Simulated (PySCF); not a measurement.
# Excited states of SMILES O=S(=O)([SiH2][SiH2][SiH3])C(F)(F)F, CH7F3O2SSi3

Computed, not measured: TDA B3LYP/def2-SVP excited states, vertical, gas phase (PySCF 2.14.0). Geometry: GFN2-xTB.

Input:
```
{"job": {"kind": "states", "xc": "B3LYP", "basis": "def2-SVP", "tda": true, "soc": true, "nstates": 8, "ntriplets": 6, "nquad": 4}, "charge": 0, "multiplicity": 1}
O     -2.117709    -1.516679     1.168321
S     -1.270996    -0.525662     0.555936
O     -0.330911     0.139986     1.463468
Si     0.073449    -1.377519    -0.987286
Si     1.969878    -1.053750     0.320120
Si     1.972218     1.160108     1.122582
C     -2.410463     0.925675     0.085239
F     -1.635674     1.817102    -0.557226
F     -2.989560     1.524584     1.110995
F     -3.348256     0.526004    -0.778878
H     -0.245684    -0.373880    -2.016096
H     -0.827379    -2.467096    -1.392234
H      3.070330    -1.541819    -0.545822
H      1.879616    -2.120404     1.339112
H      1.155134     2.005872     0.255611
H      1.689176     1.245458     2.545753
H      3.359833     1.644049     0.949957
```
Coordinates are in Å.

Command: `OMP_NUM_THREADS=1 python excited_run.py task.json out`

**Question.** What does the run print?

**Answer.** H and L stand for HOMO and LUMO.
```
coarse grid: 17352 points
cycle   1  E = -1757.4541797231  dE =  1.909e+00  |g| = 1.557e+00  |ddm| = 4.395e+00
cycle   2  E = -1754.8126755336  dE =  2.642e+00  |g| = 3.870e+00  |ddm| = 4.947e+00
cycle   3  E = -1757.8824539003  dE = -3.070e+00  |g| = 4.314e-01  |ddm| = 4.062e+00
cycle   4  E = -1757.9011293482  dE = -1.868e-02  |g| = 3.262e-01  |ddm| = 7.093e-01
cycle   5  E = -1757.9184448354  dE = -1.732e-02  |g| = 1.076e-01  |ddm| = 3.316e-01
cycle   6  E = -1757.9207690514  dE = -2.324e-03  |g| = 2.567e-02  |ddm| = 1.330e-01
cycle   7  E = -1757.9208973118  dE = -1.283e-04  |g| = 5.876e-03  |ddm| = 2.838e-02
cycle   8  E = -1757.9209043055  dE = -6.994e-06  |g| = 1.674e-03  |ddm| = 7.634e-03
final grid: 153568 points
cycle   9  E = -1758.1394649156  dE = -2.131e-05  |g| = 6.081e-03  |ddm| = 1.963e-02
cycle  10  E = -1758.1394534679  dE =  1.145e-05  |g| = 9.988e-03  |ddm| = 1.248e-02
cycle  11  E = -1758.1394712026  dE = -1.773e-05  |g| = 1.312e-03  |ddm| = 8.363e-03
cycle  12  E = -1758.1394715382  dE = -3.357e-07  |g| = 2.649e-04  |ddm| = 1.371e-03
cycle  13  E = -1758.1394715481  dE = -9.895e-09  |g| = 1.316e-04  |ddm| = 3.420e-04
cycle  14  E = -1758.1394715514  dE = -3.264e-09  |g| = 4.865e-05  |ddm| = 1.661e-04
cycle  15  E = -1758.1394715518  dE = -4.447e-10  |g| = 1.050e-05  |ddm| = 6.085e-05
converged SCF energy = -1758.1394715518

Singlet excitations
state   eV       nm        f     d(h-e)  d(exc)  Lambda  PR(NTO)  |dmu|/D   mu/D   main configurations
  1   5.0832   243.9   0.08902   1.435   3.451   0.572   1.050    3.270    1.200   H->L 0.84, H->L+1 0.09
  2   5.2680   235.4   0.02604   1.681   3.572   0.549   1.118    4.541    2.545   H->L+1 0.86
  3   5.3781   230.5   0.04345   1.640   3.728   0.404   1.050    3.806    1.974   H-1->L 0.92
  4   5.7504   215.6   0.01297   1.325   3.672   0.487   1.075    2.998    1.623   H-1->L+1 0.91
  5   5.8396   212.3   0.01599   1.657   3.637   0.453   1.070                     H-2->L 0.91
  6   6.0217   205.9   0.03161   1.131   3.450   0.545   1.110                     H-3->L 0.80
  7   6.3265   196.0   0.02794   1.400   3.619   0.556   1.724                     H-2->L+1 0.58, H-4->L 0.24, H-3->L+1 0.10
  8   6.3560   195.1   0.00590   1.798   3.623   0.510   1.685                     H-4->L 0.60, H-2->L+1 0.16, H-3->L+1 0.08

Triplet excitations (Tamm-Dancoff)
state   eV     d(h-e)  d(exc)  Lambda  PR(NTO)   main configurations
  1   4.3176   1.118   3.168   0.571   1.030   H->L 0.82, H->L+1 0.11
  2   4.8468   1.173   3.417   0.544   1.171   H->L+1 0.74, H->L 0.12
  3   5.1598   1.480   3.560   0.416   1.122   H-1->L 0.84
  4   5.3501   1.103   3.427   0.491   1.593   H-1->L+1 0.52, H-2->L 0.20, H-3->L 0.10
  5   5.4427   0.870   3.248   0.524   1.819   H-3->L 0.49, H-1->L+1 0.29
  6   5.6618   1.209   3.406   0.495   1.250   H-2->L 0.51, H-2->L+1 0.23
S1 - T1 = 0.7656 eV

Spin-orbit couplings |<S|Hso|T>| (cm-1)
             T1       T2       T3       T4       T5       T6
S0       37.237   14.742   11.020   13.253   52.666    7.951
S1        8.709   29.863   24.988    8.625   13.332    7.888
S2       29.359    5.961    2.805   22.737   11.409    3.448
S3       26.020    5.292    5.569   21.343   25.791   22.537
S4        5.120   23.172   27.423   13.455    6.765    7.887
S5        9.532    9.831   15.827   15.477   24.003   17.750
S6       12.116    9.530   19.948    9.248   10.497   22.314
S7       27.911    8.229   12.939   25.876    7.984   26.129
S8       42.564    9.759   24.909   16.125   10.297   13.992
T1 sublevels (cm-1): 0.000 0.009 0.048   radiative rates (1/s): 71 120 639
```

It took 46 s wall time on 1 thread of an Arm Neoverse V1, shared host, peak memory 0.86 GiB.
